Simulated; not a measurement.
Bh+, 106 electrons, occupied as [Rn] 5f14 6d4 7s2. All-electron calculation, scalar-relativistic Kohn-Sham, AM05, spin-polarised, spherical densities, finite nucleus; open shells are filled with parallel spins first (spin-orbit coupling, left out, can overturn this in heavy ions); Fermi nuclear charge, rms radius 5.97 fm (estimated from 0.836 A^(1/3) + 0.57 fm). Program: a radial shooting solver on a logarithmic mesh with Libxc functionals.

Radial electron density D(r) = 4 pi r^2 rho(r):

| r (bohr) | D(r) (e/bohr) | spin D(r) |
|---|---|---|
| 0.001918 | 95.59 | 0.0000338 |
| 0.002233 | 107.9 | 0.0000301 |
| 0.002621 | 121.1 | 0.0000204 |
| 0.003051 | 133.3 | 0.00000272 |
| 0.00358 | 145.0 | -0.0000294 |
| 0.004202 | 154.7 | -0.0000819 |
| 0.004891 | 161.2 | -0.000158 |
| 0.00574 | 164.4 | -0.000278 |
| 0.006682 | 163.7 | -0.000438 |
| 0.007842 | 159.3 | -0.000664 |
| 0.009129 | 152.6 | -0.000934 |
| 0.01071 | 145.1 | -0.00125 |
| 0.01247 | 140.4 | -0.00151 |
| 0.01464 | 141.1 | -0.00156 |
| 0.01704 | 149.4 | -0.00107 |
| 0.01999 | 166.5 | 0.000608 |
| 0.02328 | 187.6 | 0.00421 |
| 0.02732 | 208.6 | 0.0115 |
| 0.03206 | 220.2 | 0.0239 |
| 0.03732 | 217.3 | 0.0416 |
| 0.04379 | 201.3 | 0.0663 |
| 0.05098 | 183.1 | 0.0924 |
| 0.05983 | 174.7 | 0.115 |
| 0.06965 | 184.1 | 0.120 |
| 0.08174 | 205.6 | 0.0992 |
| 0.09515 | 218.4 | 0.0533 |
| 0.1117 | 207.0 | -0.00115 |
| 0.13 | 176.7 | -0.0213 |
| 0.1525 | 149.6 | 0.0237 |
| 0.179 | 148.4 | 0.121 |
| 0.2084 | 163.0 | 0.191 |
| 0.2446 | 164.8 | 0.161 |
| 0.2847 | 138.2 | 0.0538 |
| 0.3341 | 96.67 | 0.0000534 |
| 0.389 | 70.28 | 0.122 |
| 0.4565 | 64.28 | 0.352 |
| 0.5314 | 65.80 | 0.431 |
| 0.6236 | 60.77 | 0.227 |
| 0.726 | 49.16 | -0.0481 |
| 0.8519 | 36.25 | -0.0271 |
| 0.9918 | 26.72 | 0.487 |
| 1.164 | 19.23 | 1.38 |
| 1.366 | 13.29 | 2.19 |
| 1.59 | 8.948 | 2.56 |
| 1.866 | 5.798 | 2.42 |
| 2.172 | 3.886 | 1.93 |
| 2.549 | 2.530 | 1.27 |
| 2.968 | 1.571 | 0.714 |
| 3.482 | 0.8256 | 0.313 |
| 4.054 | 0.3738 | 0.112 |
| 4.758 | 0.1295 | 0.0278 |
| 5.539 | 0.03697 | 0.00497 |
| 6.5 | 0.007342 | 0.000369 |
| 7.566 | 0.001143 | -0.0000344 |
| 8.879 | 0.0001089 | -0.0000126 |

D(r) has 5 maxima, at r = 0.00602, 0.0336, 0.0967, 0.229, 0.527 bohr, and minima at 0.0133, 0.0594, 0.167, 0.446 bohr, inside which lie 1.78, 10.57, 30.39, 62.93 electrons.

Run time: the run behind this took 0.41 s on one thread (processor not recorded).
